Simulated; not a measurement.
Results of a calculation; reference values are marked as such.
Valence configurations of the americium ion Am+ (all share [Rn]). Code: a radial shooting solver on a logarithmic mesh with Libxc functionals. Model: Dirac Kohn-Sham, PBE, spin-unpolarised, spherical densities, point nucleus; open shells fill j = l - 1/2 first. Energies are relative to 5f7 7s1; eigenvalues in eV.

valence      E (eV)  e(5f5/2)  e(5f7/2)  e(6d3/2)  e(7p1/2)  e(7s1/2)
5f6.5 7s1.5  -0.181   -11.326   -10.133         -         -    -9.674
5f7 7s1       0.000    -9.010    -7.865         -         -    -9.013
5f6 7s2       0.489   -13.834         -         -         -   -10.342
5f7.5 7s0.5   0.931    -6.946    -5.851         -         -    -8.388
5f7 6d1       2.083    -7.843    -6.707    -6.263         -         -
5f7.5 6d0.5   2.085    -6.449    -5.358    -5.791         -         -
5f8           2.494    -5.228    -4.181         -         -         -
5f7 7p1       3.254   -10.041    -8.892         -    -6.361         -
5f6 7s1 7p1   4.159   -14.843         -         -    -7.219   -10.921
5f6 6d1 7p1   5.364   -13.336         -    -8.902    -6.728         -

NIST lists [Rn] 5f7 7s1 as the ground configuration; this level of theory puts 5f6.5 7s1.5 lower, by 0.181 eV. The energies are those of spherical spin-averaged densities, not of single terms.

Run times: 10 timed runs behind this took 0.29 to 0.34 s of wall time each (median 0.33 s), on one thread (processor not recorded).
